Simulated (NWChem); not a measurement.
```json
[
 {"": "A", "SMILES": "FB(Cl)[SeH]", "formula": "BHSeClF", "geometry optimised at": "PBE0/def2-SVP"},
 {"": "B", "SMILES": "[OH2]->[Cu][SH]", "formula": "CuH3SO", "geometry optimised at": "PBE0/def2-SVP"},
 {"": "C", "SMILES": "[F][Zr](=[S])[Cl]", "formula": "ZrSClF", "geometry optimised at": "PBE0/def2-SVP"},
 {"": "D", "SMILES": "O[Te]C", "formula": "CH4OTe", "geometry optimised at": "PBE0/def2-SVP"}
]
```

Rank by vertical ionisation energy (ΔSCF), lowest first, as NWChem gives it at B3LYP/def2-SVPD; def2 core potentials past Kr. Flexible species stand in one conformer each, which need not be the lowest.

B (7.91 eV), D (8.33 eV), C (9.59 eV), A (10.19 eV)
